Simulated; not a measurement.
Consider the formal loss of a carbene: `OC(O)C[SiH3]` → `[CH2]` (triplet) + `OC(O)[SiH3]`.

Gas-phase electronic energies from the program, PBE0-D4/def2-TZVP geometries. CCSD(T)/CBS adds triple-zeta CCSD(T) − MP2 to the extrapolated MP2 energy (def2 sets, frozen cores). This one scheme is used for every species. Functionals use def2-TZVPP. Triplets are unrestricted, without spin–orbit coupling. Each species was taken in one conformer, which may not be the lowest.

CCSD(T)/CBS gives +480.4 kJ/mol.

(1) Another level gave +456.1 kJ/mol. Which?
A. r2SCAN0-D4/def2-TZVPP
B. LDA (SPW92)/def2-TZVPP
C. SCS-MP2/def2-TZVPP
D. revPBE/def2-TZVPP

Largest T1 diagnostic among the species: 0.012.

Results:

(1) A. r2SCAN0-D4 456.1, SCS-MP2/def2-TZVPP 482.4, LDA (SPW92) 555.4, revPBE 443.2 kJ/mol.

From BLYP to BHLYP (50 % exact exchange), in def2-TZVPP and without D4, ΔE moves by +5.6 kJ/mol. At CCSD(T), def2-SVP lies −12.4 kJ/mol from the extrapolated value and def2-TZVPP −10.2 kJ/mol. In def2-TZVPP, CCSD(T) changes the Hartree–Fock value by +138.9 kJ/mol (the triples alone add +11.5 kJ/mol) and MP2 changes it by +153.4 kJ/mol.

CCSD(T)/CBS has its own doubt, a few kJ/mol and more with outer-core shells, so smaller differences from it don't rank the levels.

Wall times of runs on species here (3 to 13 atoms): PBE0-D4/def2-TZVPP single point (3 runs), 0.5 to 5.5 s each; PBE0-D4/def2-TZVP vibrational analysis (3 runs), 1.9 s to 3.5 min each. They ran on 2 to 4 threads of AMD EPYC 7R13 or Arm Neoverse V1 (where recorded). Some hosts were shared, and the program was a development build.
